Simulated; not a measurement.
Reactions of C3H7Br (`CCCBr`).

Computed with an electronic-structure code on PBE0-D4/def2-TZVP structures; ΔE is electronic, products minus reactants. CCSD(T)/CBS adds triple-zeta CCSD(T) − MP2 to the extrapolated MP2 energy (def2 sets, frozen cores). This one scheme is used for every species. Functionals use def2-TZVPP. B3LYP here is the variant with VWN-RPA as its local correlation; programs differ in this. Elements past krypton have def2 core potentials. For Br, Ge, Te outer-core shells are correlated without core-valence functions, which leaves a few kJ/mol of doubt a bond. Scalar relativity is left out up to krypton. One conformer a species, not always the lowest.

```
                                           reaction  B2PLYP (kcal/mol)  MP2/CBS(def2) (kcal/mol)  B3LYP-D4 (kcal/mol)  CCSD(T)/CBS(def2) (kcal/mol)
`CCCBr` + `C[Si](O)(F)F` → `CCO[Si](C)(F)F` + `CBr`               11.2                      14.8                  9.9                          12.9
                     `CCCBr` + HBr → `BrCCBr` + CH₄                0.1                       0.2                  0.1                           0.9
                   `CCCBr` + CH₃NH₂ → `CCCNC` + HBr                4.2                       4.8                  3.5                           4.0
                       `CCCBr` + H₂ → propane + HBr              -16.9                     -13.9                -15.9                         -15.4
   `CCCBr` + `[GeH3][TeH]` → `C[Te][GeH3]` + `CCBr`               -1.2                      -2.5                 -1.3                          -1.5
   `CCCBr` + `[NH2][GeH3]` → `CC[NH][GeH3]` + `CBr`                9.0                      10.7                  8.6                           9.9
                `CCCBr` + `BNB` → `BN(B)C` + `CCBr`                8.4                       9.4                  8.2                           8.9
                    `CCCBr` + CH₄ → `CCBr` + ethane                1.7                       3.0                  2.1                           2.6
```

Largest T1 diagnostic: 0.011, for `BN(B)C`.

Wall-clock times of runs on species here (2 to 16 atoms): PBE0-D4/def2-TZVPP single point (19 runs), 0.05 to 4.8 s each on 2 to 4 threads, plus one NVIDIA H100 GPU for one of the runs; PBE0-D4/def2-TZVP vibrational analysis (16 runs), 0.15 s to 2.6 min each on 2 to 4 threads, plus one NVIDIA H100 GPU for one of the runs. They ran on various AMD EPYC, Arm Neoverse and Intel Xeon processors (where recorded). Some hosts and some GPUs were shared, and the program was a development build.
